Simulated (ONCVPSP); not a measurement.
# Reading a pseudo-wave (polonium)

Columns: radius, all-electron u(r) and pseudo u(r) of the 6s shell (level -43.64 eV) of polonium in the configuration [Xe] 4f14 5d10 6s2 6p1; PBE, scalar-relativistic, ONCV scheme, ONCVPSP 4.0.1.

| r (bohr) | all-electron | pseudo |
| --- | --- | --- |
| 0.093 | -0.1303 | 0.0012 |
| 0.185 | -0.0097 | 0.0066 |
| 0.278 | 0.2966 | 0.0195 |
| 0.370 | 0.1606 | 0.0411 |
| 0.463 | -0.1487 | 0.0716 |
| 0.555 | -0.3779 | 0.1094 |
| 0.648 | -0.4557 | 0.1544 |
| 0.740 | -0.3979 | 0.2056 |
| 0.833 | -0.2504 | 0.2651 |
| 0.925 | -0.0615 | 0.3324 |
| 1.018 | 0.1384 | 0.4091 |
| 1.110 | 0.3232 | 0.4918 |
| 1.203 | 0.4849 | 0.5781 |
| 1.295 | 0.6151 | 0.6605 |
| 1.388 | 0.7157 | 0.7343 |
| 1.480 | 0.7867 | 0.7928 |
| 1.573 | 0.8325 | 0.8339 |
| 1.665 | 0.8557 | 0.8559 |
| 1.758 | 0.8609 | 0.8609 |
| 1.850 | 0.8512 | 0.8512 |
| 1.943 | 0.8297 | 0.8297 |
| 2.035 | 0.7996 | 0.7996 |
| 2.128 | 0.7626 | 0.7626 |
| 2.220 | 0.7217 | 0.7217 |
| 2.313 | 0.6775 | 0.6775 |
| 2.405 | 0.6324 | 0.6324 |

**Question.** How many radial nodes do the two functions have?

**Answer.** The all-electron 6s function has n − l − 1 = 5 (the table is too coarse to show those close to the nucleus); the pseudo-wave has 0, since the states of the same l below it are removed with the core.

**Question.** At about which radius was the pseudo-wave matched?

**Answer.** 1.85 bohr. The columns agree to 0.0005 from 1.67 bohr on; several derivatives are matched, so the curves merge somewhat inside the radius.

**Question.** Where does each function peak?

**Answer.** Outermost all-electron maximum near 1.76 bohr, pseudo maximum near 1.76 bohr (to the table’s step).

**Question.** Is the pseudo-wave norm-conserving?

**Answer.** Yes: the ONCV scheme keeps the norm inside the radius equal to the all-electron one, which fixes the energy derivative of the logarithmic derivative at the level.

The ONCVPSP run behind this took 3.4 s of wall time on one thread (processor not recorded).
